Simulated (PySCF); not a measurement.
Isomers of C7H10FP.

All values: PBE0/pcSseg-1 (PySCF) at GFN2-xTB geometries, gas phase, one conformer each.

Task: Rank by dipole moment, lowest first.
A. `[CH2:1]=[CH:2][C:3]1=[C:4]([F:5])[CH2:6][CH2:7][P:8]1[CH3:9]` with C1–C2–C3–C4 -179°, C3–C4–C6–C7 -13°, C4–C6–C7–P8 19°, C6–C7–P8–C9 80°, C2–C3–P8–C7 -170°
B. `[CH2:1]=[CH:2][P:3]=[C:4]=[C:5]([F:6])[CH:7]([CH3:8])[CH3:9]` with C1–C2–P3–C4 180°, C4–C5–C7–C8 -117°
C. `[CH2:1]=[C:2]([CH3:3])[P:4]1[CH2:5][CH2:6][CH:7]=[C:8]1[F:9]` with C1–C2–P4–C5 -57°, C2–P4–C5–C6 -75°, P4–C5–C6–C7 -26°, C5–C6–C7–C8 18°, C2–P4–C8–C7 88°
D. `[CH2:1]=[CH:2][CH2:3][P:4]1[CH2:5][CH:6]=[C:7]([F:8])[CH2:9]1` with C1–C2–C3–P4 112°, C2–C3–P4–C5 -165°, C3–P4–C5–C6 80°, P4–C5–C6–C7 13°, C6–C7–C9–P4 -13°, C3–P4–C9–C7 -80°
E. `[CH3:1]/[C:2]([F:3])=[P:4]/[C:5]1=[CH:6][CH2:7][CH2:8][CH2:9]1` with C2–P4–C5–C6 -166°, C5–C6–C7–C8 12°, C6–C7–C8–C9 -19°, C7–C8–C9–C5 18°, P4–C5–C9–C8 167°

Result: E (0.27 D), D (1.08 D), A (1.70 D), B (1.98 D), C (2.41 D).

Task: Rank by the highest Hirshfeld charge on any atom, highest value first.
A. `[CH2:1]=[CH:2][C:3]1=[C:4]([F:5])[CH2:6][CH2:7][P:8]1[CH3:9]` with C1–C2–C3–C4 -179°, C3–C4–C6–C7 -13°, C4–C6–C7–P8 19°, C6–C7–P8–C9 80°, C2–C3–P8–C7 -170°
B. `[CH3:1]/[C:2]([F:3])=[P:4]/[C:5]1=[CH:6][CH2:7][CH2:8][CH2:9]1` with C2–P4–C5–C6 -166°, C5–C6–C7–C8 12°, C6–C7–C8–C9 -19°, C7–C8–C9–C5 18°, P4–C5–C9–C8 167°
C. `[CH2:1]=[C:2]([CH3:3])[P:4]1[CH2:5][CH2:6][CH:7]=[C:8]1[F:9]` with C1–C2–P4–C5 -57°, C2–P4–C5–C6 -75°, P4–C5–C6–C7 -26°, C5–C6–C7–C8 18°, C2–P4–C8–C7 88°
D. `[CH3:1][CH2:2][c:3]1[pH:4][c:5]([F:6])[cH:7][c:8]1[CH3:9]` with C1–C2–C3–P4 13°

Result: A (+0.161 e), C (+0.147 e), D (+0.128 e), B (+0.053 e).

Task: Rank by the lowest Hirshfeld charge on any atom, lowest value first.
A. `[F:1][C:2]1=[CH:3][CH2:4][CH2:5][P:6]1[CH:7]1[CH2:8][CH2:9]1` with C5–P6–C7–C8 -172°, C2–C3–C4–C5 12°, C3–C4–C5–P6 -18°, C4–C5–P6–C7 -81°, P6–C7–C8–C9 108°
B. `[CH2:1]=[CH:2][C:3]1=[C:4]([F:5])[CH2:6][CH2:7][P:8]1[CH3:9]` with C1–C2–C3–C4 -179°, C3–C4–C6–C7 -13°, C4–C6–C7–P8 19°, C6–C7–P8–C9 80°, C2–C3–P8–C7 -170°
C. `[CH2:1]=[CH:2][P:3]=[C:4]=[C:5]([F:6])[CH:7]([CH3:8])[CH3:9]` with C1–C2–P3–C4 180°, C4–C5–C7–C8 -117°

Result: B (-0.171 e), C (-0.125 e), A (-0.110 e).

All values together:

| SMILES | μ (D) | HOMO (eV) | LUMO (eV) | lowest IAO charge (e) | highest IAO charge (e) | lowest Hirshfeld charge (e) | highest Hirshfeld charge (e) |
| --- | --- | --- | --- | --- | --- | --- | --- |
| C/C(F)=P/C1=CCCC1 | 0.27 | -6.27 | -1.36 | -0.438 (C) | +0.291 (P) | -0.128 (C) | +0.053 (H) |
| FC1=CCCP1C1CC1 | 2.52 | -6.69 | 0.09 | -0.442 (C) | +0.490 (P) | -0.110 (C) | +0.153 (P) |
| C=CP=C=C(F)C(C)C | 1.98 | -7.08 | -1.99 | -0.419 (C) | +0.438 (P) | -0.125 (C) | +0.122 (P) |
| C=CCP1CC=C(F)C1 | 1.08 | -6.95 | 0.00 | -0.472 (C) | +0.481 (P) | -0.128 (C) | +0.157 (P) |
| CCc1[pH]c(F)cc1C | 2.48 | -6.20 | -0.91 | -0.429 (C) | +0.377 (P) | -0.120 (C) | +0.128 (P) |
| C=C(C)P1CCC=C1F | 2.41 | -6.56 | -0.04 | -0.426 (C) | +0.490 (P) | -0.123 (C) | +0.147 (P) |
| C=CC1=C(F)CCP1C | 1.70 | -6.35 | -0.76 | -0.609 (C) | +0.498 (P) | -0.171 (C) | +0.161 (P) |

Conformers: `[CH3:1]/[C:2]([F:3])=[P:4]/[C:5]1=[CH:6][CH2:7][CH2:8][CH2:9]1` with C2–P4–C5–C6 -166°, C5–C6–C7–C8 12°, C6–C7–C8–C9 -19°, C7–C8–C9–C5 18°, P4–C5–C9–C8 167°; `[F:1][C:2]1=[CH:3][CH2:4][CH2:5][P:6]1[CH:7]1[CH2:8][CH2:9]1` with C5–P6–C7–C8 -172°, C2–C3–C4–C5 12°, C3–C4–C5–P6 -18°, C4–C5–P6–C7 -81°, P6–C7–C8–C9 108°; `[CH2:1]=[CH:2][P:3]=[C:4]=[C:5]([F:6])[CH:7]([CH3:8])[CH3:9]` with C1–C2–P3–C4 180°, C4–C5–C7–C8 -117°; `[CH2:1]=[CH:2][CH2:3][P:4]1[CH2:5][CH:6]=[C:7]([F:8])[CH2:9]1` with C1–C2–C3–P4 112°, C2–C3–P4–C5 -165°, C3–P4–C5–C6 80°, P4–C5–C6–C7 13°, C6–C7–C9–P4 -13°, C3–P4–C9–C7 -80°; `[CH3:1][CH2:2][c:3]1[pH:4][c:5]([F:6])[cH:7][c:8]1[CH3:9]` with C1–C2–C3–P4 13°; `[CH2:1]=[C:2]([CH3:3])[P:4]1[CH2:5][CH2:6][CH:7]=[C:8]1[F:9]` with C1–C2–P4–C5 -57°, C2–P4–C5–C6 -75°, P4–C5–C6–C7 -26°, C5–C6–C7–C8 18°, C2–P4–C8–C7 88°; `[CH2:1]=[CH:2][C:3]1=[C:4]([F:5])[CH2:6][CH2:7][P:8]1[CH3:9]` with C1–C2–C3–C4 -179°, C3–C4–C6–C7 -13°, C4–C6–C7–P8 19°, C6–C7–P8–C9 80°, C2–C3–P8–C7 -170°.

Timing: 7 timed runs behind this (PBE0/pcSseg-1 NMR shielding; inputs of 19 atoms) took 28 s to 2.8 min of wall time each (median 43 s), on one thread of Arm Neoverse N1 or Arm Neoverse V2 (where recorded). Some hosts were shared, so the times are rough.
